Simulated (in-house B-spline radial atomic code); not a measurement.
Settings and results of a run for the astatine ion At⁶⁺ (with a hole in an inner shell). Level of theory: Dirac-Hartree-Fock, average of configuration, Fermi nucleus of rms radius 5.53912 fm; calculated with an all-electron radial atomic-structure program (B-spline basis).

Command:
```bash
python run_scf.py task.json out
```
Settings (nuclear radius in fm, mass in u):
```
Z                85
configuration    1s1 2s2 2p6 3s2 3p6 3d10 4s2 4p6 4d10 4f14 5s2 5p6 5d10 6s2
hamiltonian      dirac
method           hf
spin_polarised   False
nucleus          fermi
rms_radius       5.53912
atomic_mass      209.98715
speed_of_light   137.035999084
```

Output (hartree, bohr):
```
 radial grid: 68 intervals, B-splines of order 8, outer radius 28.6567 bohr

 iter        energy (Eh)    residual
    1      -19351.664287    1.29e+00
    2      -19360.807999    3.79e-01
    3      -19363.903023    9.31e-02
    4      -19364.029920    3.18e-02
    5      -19364.041381    7.57e-03
    6      -19364.042558    3.33e-03
    7      -19364.042692    4.26e-04
    8      -19364.042694    4.72e-05
    9      -19364.042694    1.75e-06
   10      -19364.042694    1.43e-07

 total energy                    -19364.04269
 kinetic                           22473.6977
 electron-nucleus                 -49687.4484
 electron-electron                  7849.7080

 first-order corrections (not in the total)
   Gaunt                            16.6907
   retardation                      -2.2351
   frequency dependence             -0.3725
   self-energy                      15.1069
   Uehling                          -3.2463
   Wichmann-Kroll                    0.1567
   recoil                            0.0317

 orbital      occ     eigenvalue          <r>       <r^2>       <1/r>     <1/r^3>     <1/r^2>       r_max    small
 1s1/2      1.000     -3599.7502    0.0152579 0.000324585     107.438           -     29839.2     0.00927  1.07e-01
 2s1/2      2.000      -664.5243    0.0629684  0.00476557     27.0853           -      4555.6     0.05413  2.53e-02
 2p1/2      2.000      -642.7852    0.0512956  0.00330961     26.9886           -     1440.13     0.03914  2.53e-02
 2p3/2      4.000      -543.0528    0.0605771  0.00447012     21.0295     27381.7     605.563     0.04719  2.20e-02
 3s1/2      2.000      -167.9226     0.163246   0.0306479      9.9292           -     1061.61      0.1518  8.59e-03
 3p1/2      2.000      -157.0223     0.153603   0.0276012     9.83559           -     345.266      0.1407  8.52e-03
 3p3/2      4.000      -134.2045     0.170343   0.0337333     8.27474     6623.75     147.858      0.1568  7.57e-03
 3d3/2      4.000      -115.2908      0.14758     0.02557     8.17035     1174.59     83.9154      0.1213  7.45e-03
 3d5/2      6.000      -110.4781     0.152675   0.0272388     7.82792     939.407      75.528      0.1257  7.20e-03
 4s1/2      2.000       -43.5303     0.357982    0.144694     4.22157           -     278.396      0.3396  3.00e-03
 4p1/2      2.000       -38.5065     0.357113    0.145133     4.11711           -     89.5066      0.3357  2.90e-03
 4p3/2      4.000       -32.6958     0.390307     0.17308     3.59942     1678.75     39.1401      0.3669  2.56e-03
 4d3/2      4.000       -24.1877     0.390948    0.176283     3.41083     275.177     21.1102      0.3566  2.36e-03
 4d5/2      6.000       -23.0772     0.401664     0.18584     3.29168     215.009     19.0088      0.3662  2.26e-03
 4f5/2      6.000       -11.8257     0.402754    0.191673      2.9792     49.6069     10.8541      0.3193  1.90e-03
 4f7/2      8.000       -11.5596     0.408372    0.196922     2.93423     46.8397     10.4994      0.3238  1.86e-03
 5s1/2      2.000       -10.8985     0.778797    0.677677     1.78235           -     62.2513      0.7272  8.39e-04
 5p1/2      2.000        -8.9539     0.819227    0.753592     1.67205           -     18.8498      0.7542  7.57e-04
 5p3/2      4.000        -7.7364     0.895652    0.900048     1.48965     332.261     8.36123      0.8229  6.51e-04
 5d3/2      4.000        -4.7425      1.03247     1.21006     1.26762      42.762     3.81051      0.9133  4.92e-04
 5d5/2      6.000        -4.5685      1.06397     1.28429      1.2231     32.7088     3.40808      0.9402  4.64e-04
 6s1/2      2.000        -3.2409      1.71492     3.26567     0.76435           -     12.8873         1.6  2.08e-04
```

Cost of the run: 1.4 s on 1 thread of Arm Neoverse V1, with other jobs on the host.

For the Dirac Hamiltonian the kinetic term is c α·p + (β - 1)c².
